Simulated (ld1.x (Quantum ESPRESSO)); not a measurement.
# Plane-wave convergence, TM potential for S (Z = 16)

S, norm-conserving Troullier–Martins (Kleinman–Bylander form), made with ld1.x (Quantum ESPRESSO) 7.5 (revPBE, scalar-relativistic). Core [He], reference 2s2 2p6 3s2 3p4. Waves: 2p (bound): rc 0.70 bohr; 3d channel at 0.92 Ry: rc 0.70 bohr; 2s (bound): rc 0.60 bohr. Local part: the s channel. Core correction: Bessel-smoothed model core inside 0.35 bohr.

Occupied shells without a wave of their own: 3p, 3s. They enter only through the test configuration that unscreens the potential, and ld1.x also counts them in the model core charge.

The pseudo-atom Hamiltonian at the reference potential is diagonalised in spherical Bessel functions j_l(qr) that vanish at 20 bohr, with q² up to the cutoff. All-electron valence levels (Ry): 2p -11.4990, 3p -0.5129, 2s -15.5676, 3s -1.2665.

Task: How do the lowest levels (Ry) of each channel move with the cutoff, and are there ghosts?

Result:

```json
{"cutoff (Ry)": "8", "p #1": "-1.3016", "p #2": "0.0108", "p #3": "0.0921", "d #1": "0.0677", "s #1": "-8.6384", "s #2": "-0.4067", "s #3": "0.0110", "f #1": "0.1160", "f #2": "0.2452", "Σ f·Δε (mRy)": "78875.5"}
{"cutoff (Ry)": "15", "p #1": "-2.3683", "p #2": "-0.0104", "p #3": "0.0746", "d #1": "0.0675", "s #1": "-11.6350", "s #2": "-0.7139", "s #3": "-0.0063", "f #1": "0.1160", "f #2": "0.2452", "Σ f·Δε (mRy)": "65782.6"}
{"cutoff (Ry)": "25", "p #1": "-3.5309", "p #2": "-0.0426", "p #3": "0.0609", "d #1": "0.0674", "s #1": "-13.9278", "s #2": "-1.0071", "s #3": "-0.0201", "f #1": "0.1160", "f #2": "0.2452", "Σ f·Δε (mRy)": "53506.2"}
{"cutoff (Ry)": "35", "p #1": "-4.5766", "p #2": "-0.0820", "p #3": "0.0519", "d #1": "0.0673", "s #1": "-14.9149", "s #2": "-1.1643", "s #3": "-0.0273", "f #1": "0.1160", "f #2": "0.2452", "Σ f·Δε (mRy)": "44785.9"}
{"cutoff (Ry)": "50", "p #1": "-5.8051", "p #2": "-0.1392", "p #3": "0.0444", "d #1": "0.0673", "s #1": "-15.3478", "s #2": "-1.2594", "s #3": "-0.0317", "f #1": "0.1160", "f #2": "0.2452", "Σ f·Δε (mRy)": "36130.1"}
{"cutoff (Ry)": "70", "p #1": "-7.1662", "p #2": "-0.2137", "p #3": "0.0384", "d #1": "0.0673", "s #1": "-15.3937", "s #2": "-1.2818", "s #3": "-0.0328", "f #1": "0.1160", "f #2": "0.2452", "Σ f·Δε (mRy)": "27529.1"}
{"cutoff (Ry)": "100", "p #1": "-8.8792", "p #2": "-0.3211", "p #3": "0.0327", "d #1": "0.0673", "s #1": "-15.4147", "s #2": "-1.2834", "s #3": "-0.0329", "f #1": "0.1160", "f #2": "0.2452", "Σ f·Δε (mRy)": "16776.0"}
{"cutoff (Ry)": "140", "p #1": "-10.2471", "p #2": "-0.4157", "p #3": "0.0291", "d #1": "0.0672", "s #1": "-15.4955", "s #2": "-1.2876", "s #3": "-0.0331", "f #1": "0.1160", "f #2": "0.2452", "Σ f·Δε (mRy)": "8020.3"}
{"cutoff (Ry)": "180", "p #1": "-11.0281", "p #2": "-0.4724", "p #3": "0.0272", "d #1": "0.0672", "s #1": "-15.5443", "s #2": "-1.2920", "s #3": "-0.0333", "f #1": "0.1160", "f #2": "0.2452", "Σ f·Δε (mRy)": "3001.2"}
{"cutoff (Ry)": "260", "p #1": "-11.4720", "p #2": "-0.5058", "p #3": "0.0262", "d #1": "0.0672", "s #1": "-15.5621", "s #2": "-1.2944", "s #3": "-0.0334", "f #1": "0.1160", "f #2": "0.2452", "Σ f·Δε (mRy)": "163.9"}
{"cutoff (Ry)": "400", "p #1": "-11.4968", "p #2": "-0.5077", "p #3": "0.0261", "d #1": "0.0672", "s #1": "-15.5657", "s #2": "-1.2946", "s #3": "-0.0334", "f #1": "0.1160", "f #2": "0.2452", "Σ f·Δε (mRy)": "0.0"}
```

Result: no extra level below or beside the all-electron valence levels (p, d, s, f tested); 10 mRy is reached at over 300 Ry and 1 mRy at over 300 Ry.

The potential misses its own reference levels by up to 0.4 eV. ld1.x takes every shell without a wave as core, so the model core holds the 3p, 3s electrons as well and exchange and correlation see them twice. This cancels in the reference configuration, but the file is broken for other ones, and its errors say nothing about a proper core correction. Its largest configuration-test error is -2055 meV.

The calculation behind this took 0.98 s of wall time on one thread (processor not recorded).
